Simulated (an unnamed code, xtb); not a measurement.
One start relaxed at several levels (xtb for GFN2-xTB, else the unnamed code in def2-TZVP; the unnamed code runs unrestricted): LiO4, start arrangement: trigonal bipyramid, atoms in the order O-O-O-Li-O.

```xyz
5

O     -0.0466     0.6501    -0.5967
O     -0.7034    -0.1932     0.4988
O      0.7500    -0.4569     0.0979
Li     0.3879     0.8222     0.8654
O     -0.3879    -0.8222    -0.8654
```
Charge 0, spin multiplicity 2.

Saddle points are followed down their imaginary modes. Bonds are judged by distance (1.2 times the sum of covalent radii, 1.32 for bridging hydrogen, 1.5 where pieces are held stiffly; atoms across a flat four-ring of two O, N, S or halogen bridges, and doubly bridged s-block atoms, are not joined).

The multiplicity alone is fixed; the levels may sit in different spatial states.

```tsv
level	first stationary point	lowering from it (kcal/mol)	final structure	point group	Li–O bonds (Å)	O–O bonds (Å)	lowest mode (cm⁻¹)	rough cost (core-s, shared machine)
GFN2-xTB	minimum	0.0	three-dimensional, 7 bonds (1 Li with 4 neighbours, 3 O with 2 neighbours, 1 O with 4 neighbours)	Cs	1.802 to 1.961	1.295 to 1.362	261	-
B3LYP (VWN5)-D3(BJ)	first-order saddle, 237i cm⁻¹	2.3	three-dimensional, 7 bonds (1 Li with 4 neighbours, 3 O with 2 neighbours, 1 O with 4 neighbours)	Cs	1.887 to 2.073	1.361 to 1.472	236	600
```

The multiplicity was held at 2; other spin states were not compared, and one may lie lower.
GFN2-xTB: Another start of this set ends 33.2 kcal/mol lower at this level (planar, 5 bonds (1 Li with 2 neighbours, 4 O with 2 neighbours); C2v).
GFN2-xTB: This xTB method has no spin polarisation; the multiplicity only sets the occupations.
B3LYP (VWN5)-D3(BJ): Another start of this set ends 73.4 kcal/mol lower at this level (planar, 6 bonds (1 Li with 4 neighbours, 4 O with 2 neighbours); C2v), in a broken-symmetry state with <S²> = 1.77.
B3LYP (VWN5)-D3(BJ): At the end point in the table <S²> = 0.76.
